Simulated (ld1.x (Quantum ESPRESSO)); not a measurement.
# Building the ultrasoft potential for americium (Am) (PBEsol, scalar-relativistic).

- Element: Am
- Generator: ld1.x (Quantum ESPRESSO) 7.5
- Type: ultrasoft
- Functional: PBEsol
- Relativity: scalar-relativistic
- Frozen core: [Xe] 4f14 5d10
- Valence charge: 17
- Reference configuration: 5f7 6s2 6p6 6d0 7s2 7p0
- Partial waves: 6s (bound): rcut 1.75, rcutus 2.10 bohr; 7s (bound): rcut 1.75, rcutus 2.10 bohr; 6p (bound): rcut 2.30, rcutus 3.05 bohr; 7p (bound, empty): rcut 2.30, rcutus 3.05 bohr; 6d (bound, empty): rcut 3.80, rcutus 4.65 bohr; 6d channel at 0.8 Ry: rcut 3.80, rcutus 4.65 bohr; 5f (bound): rcut 1.10, rcutus 1.25 bohr; 5f channel at 0.3 Ry: rcut 1.10, rcutus 1.25 bohr
- Local potential: all-electron potential smoothed inside 1.10 bohr (lloc = -1)
- Core correction: a·sin(br)/r model core inside 0.80 bohr
- Augmentation charge: PSQ, inside the norm-conserving radii

All-electron outer shells of the reference configuration (PBEsol, scalar-relativistic, ld1.x):

```csv
shell,level (eV),outermost node (bohr),outermost maximum (bohr)
5p,-232.68,0.39,0.67
5d,-111.12,0.41,0.75
6s,-50.89,0.73,1.26
6p,-22.90,0.83,1.52
7s,-3.91,1.66,3.43
5f,-2.56,0.41,0.96
6d,-1.20,1.01,2.45
7p,-0.91,2.15,5.06
```

Q: What does a ghost test show?

A: Ghost state, extra bound levels that the all-electron valence spectrum of the same l lacks: d at -40.1 eV (s, p not tested). A true bound ghost makes a file unfit for plane-wave use.

Q: Is the overlap operator S = 1 + Σ q|β⟩⟨β| positive definite (Bessel basis up to 400 Ry)?

A: No: its lowest eigenvalue is -0.857, in the p channel, so the generalised eigenproblem breaks down once the basis is large enough.

Its largest configuration-test error is -140 meV (5f7 6s2 6p6 6d0 7s0 7p0). Test run stopped at test 4 of 7 (negative rho).

Its overlap operator is not positive definite in a basis up to 400 Ry (lowest eigenvalue s -0.48, p -0.86), so the file is unfit for use: the generalised eigenproblem breaks down once the basis is large enough, and its test numbers describe a broken file.

Timing: the run behind this took 4.8 s (wall time) on one thread (processor not recorded).
